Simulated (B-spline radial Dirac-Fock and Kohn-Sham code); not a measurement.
Method: Dirac-Fock (average of configuration) total-energy differences with a finite nucleus, the Breit interaction including its frequency dependence, and self-energy and vacuum-polarisation corrections. Computed with a B-spline atomic structure program. Free neutral atoms.

Task: Order these X-ray lines by photon energy, lowest first.
A. Ta Mα2
B. I Lα2
C. Nb Lβ4
D. Ra Mγ
E. Rb Lβ3
F. Zr Lβ6

Result: A (1710.3 eV), E (1829.6 eV), F (2167.5 eV), C (2322.2 eV), D (3183.6 eV), B (3927.0 eV).
